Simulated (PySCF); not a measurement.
**Electron correlation in Ra(75+) (radium, charge +75)**

[Ne] 3s2 3p1, 2P determinant. Calculation: PySCF 2.14, in an uncontracted even-tempered set (16 s from 25 bohr⁻², ratio 2.5; 10 p from 32 bohr⁻², ratio 2.5; 4 d from 120 bohr⁻², ratio 2.7; 4 f from 180 bohr⁻², ratio 2.7); no relativity, point nucleus. Frozen: 1s2; 11 electrons correlated; the 17 highest virtual orbitals of each spin left out.

| level | correlation energy (mhartree) |
| --- | --- |
| CCSD | -615.29 |
| (T) | -1.66 |
| CCSD(T) | -616.95 |

Diagnostics: T1 = 0.00066, D1 = 0.0028, largest double amplitude 0.084.

A non-relativistic calculation at this Z misses sizeable relativistic shifts. Spin-orbit coupling, absent here, splits the open shell strongly.

Cost of the coupled-cluster step: of the order of 30 core-seconds, for 11 correlated electrons.

At this charge a non-relativistic calculation is a model, useful for the Z dependence of the correlation energy.
